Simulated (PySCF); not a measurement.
Spin-rotation constants: `C1[C@@H](C)[N]([GeH3])[N]([GeH3])CC1`, C₅H₁₆Ge₂N₂

Molfile (atoms numbered from 1):
```
C5H16Ge2N2
     RDKit          3D

 25 25  0  0  0  0  0  0  0  0999 V2000
   -2.0305    0.9955   -1.0493 C   0  0  0  0  0  0  0  0  0  0  0  0
   -0.8344    0.1136   -0.7363 C   0  0  2  0  0  0  0  0  0  0  0  0
   -1.2433   -1.1598    0.0115 C   0  0  0  0  0  0  0  0  0  0  0  0
   -0.0022   -1.9948    0.3118 C   0  0  0  0  0  0  0  0  0  0  0  0
    1.0259   -1.1171    1.0222 C   0  0  0  0  0  0  0  0  0  0  0  0
    1.3234    0.0837    0.2724 N   0  0  0  0  0  0  0  0  0  0  0  0
    2.5461    0.0474   -1.0860 Ge  0  0  0  0  0  4  0  0  0  0  0  0
    0.1621    0.8603    0.0151 N   0  0  0  0  0  0  0  0  0  0  0  0
   -0.2862    1.9657    1.4074 Ge  0  0  0  0  0  4  0  0  0  0  0  0
   -2.5679    1.2411   -0.1327 H   0  0  0  0  0  0  0  0  0  0  0  0
   -1.6954    1.9188   -1.5169 H   0  0  0  0  0  0  0  0  0  0  0  0
   -2.7110    0.4823   -1.7244 H   0  0  0  0  0  0  0  0  0  0  0  0
   -0.3525   -0.1831   -1.6849 H   0  0  0  0  0  0  0  0  0  0  0  0
   -1.7249   -0.8697    0.9508 H   0  0  0  0  0  0  0  0  0  0  0  0
   -1.9602   -1.7317   -0.5811 H   0  0  0  0  0  0  0  0  0  0  0  0
    0.4315   -2.3551   -0.6267 H   0  0  0  0  0  0  0  0  0  0  0  0
   -0.2542   -2.8593    0.9289 H   0  0  0  0  0  0  0  0  0  0  0  0
    0.6332   -0.8126    2.0048 H   0  0  0  0  0  0  0  0  0  0  0  0
    1.9638   -1.6593    1.1744 H   0  0  0  0  0  0  0  0  0  0  0  0
    2.2018   -0.7533   -2.3236 H   0  0  0  0  0  0  0  0  0  0  0  0
    3.7812   -0.5479   -0.4897 H   0  0  0  0  0  0  0  0  0  0  0  0
    2.7218    1.4743   -1.4749 H   0  0  0  0  0  0  0  0  0  0  0  0
    1.0218    2.3013    2.0346 H   0  0  0  0  0  0  0  0  0  0  0  0
   -1.2142    1.4028    2.4636 H   0  0  0  0  0  0  0  0  0  0  0  0
   -0.9466    3.1809    0.8380 H   0  0  0  0  0  0  0  0  0  0  0  0
  1  2  1  0
  2  3  1  0
  3  4  1  0
  4  5  1  0
  5  6  1  0
  6  7  1  0
  6  8  1  0
  8  9  1  0
  8  2  1  0
  1 10  1  0
  1 11  1  0
  1 12  1  0
  2 13  1  6
  3 14  1  0
  3 15  1  0
  4 16  1  0
  4 17  1  0
  5 18  1  0
  5 19  1  0
  7 20  1  0
  7 21  1  0
  7 22  1  0
  9 23  1  0
  9 24  1  0
  9 25  1  0
M  END
```

Computed, not measured: GIAO B97-2/pcSseg-1 magnetisability, rotational g tensor and spin-rotation constants, non-relativistic, gas phase in PySCF 2.14.0. Geometry: GFN2-xTB.

The calculation is non-relativistic, which matters for the atoms heavier than Zn.

Q: Give the nuclear spin-rotation constants along the inertial axes (H = +C I·J) beside the isotropic shieldings.

A: Rotational constants 1.0700, 0.5460, 0.4649 GHz. A star marks the isotopologue with that one atom substituted, in its own axes.
| atom | isotope | Caa (kHz) | Cbb (kHz) | Ccc (kHz) | mean (kHz) | σ (ppm) |
| --- | --- | --- | --- | --- | --- | --- |
| N6 | 14N | 0.056 | 0.047 | 0.034 | 0.046 | 166.4 |
| N8 | 14N | 0.057 | 0.048 | 0.034 | 0.046 | 163.7 |
| H10 | 1H | -0.005 | -0.064 | -0.040 | -0.036 | 31.1 |
| H11 | 1H | -0.123 | -0.021 | -0.019 | -0.054 | 30.5 |
| H12 | 1H | -0.124 | -0.002 | -0.037 | -0.054 | 30.6 |
| H13 | 1H | 0.009 | -0.057 | -0.029 | -0.026 | 28.6 |
| H14 | 1H | -0.005 | -0.059 | -0.037 | -0.034 | 30.4 |
| H15 | 1H | -0.127 | 0.011 | -0.043 | -0.053 | 30.3 |
| H16 | 1H | -0.008 | -0.052 | -0.039 | -0.033 | 30.1 |
| H17 | 1H | -0.123 | -0.027 | -0.012 | -0.054 | 30.2 |
| H18 | 1H | 0.002 | -0.060 | -0.025 | -0.028 | 28.6 |
| H19 | 1H | -0.009 | -0.060 | -0.022 | -0.030 | 28.8 |
| H20 | 1H | -0.064 | -0.010 | -0.023 | -0.032 | 26.7 |
| H21 | 1H | -0.047 | -0.045 | -0.010 | -0.034 | 27.7 |
| H22 | 1H | -0.092 | -0.010 | -0.019 | -0.040 | 27.7 |
| H23 | 1H | -0.082 | -0.003 | -0.030 | -0.038 | 27.8 |
| H24 | 1H | -0.038 | -0.029 | -0.018 | -0.028 | 26.7 |
| H25 | 1H | -0.063 | -0.043 | -0.002 | -0.036 | 27.5 |
| C1 | 13C* | 0.161 | 0.087 | 0.070 | 0.106 | 161.5 |
| C2 | 13C* | 0.213 | 0.103 | 0.102 | 0.140 | 128.5 |
| C3 | 13C* | 0.182 | 0.097 | 0.072 | 0.117 | 151.7 |
| C4 | 13C* | 0.172 | 0.092 | 0.071 | 0.112 | 156.4 |
| C5 | 13C* | 0.213 | 0.111 | 0.087 | 0.137 | 132.7 |
| Ge7 | 73Ge* | -0.272 | -0.155 | -0.133 | -0.187 | 1470.8 |
| Ge9 | 73Ge* | -0.280 | -0.145 | -0.135 | -0.187 | 1481.3 |

For the geometry as given, no vibrational averaging.

The PySCF run behind this (25 atoms in its input) took 6 min (wall time) on one thread of Intel Xeon at 2.5 GHz, with a peak memory of 1.5 GiB. The host was shared with other jobs.
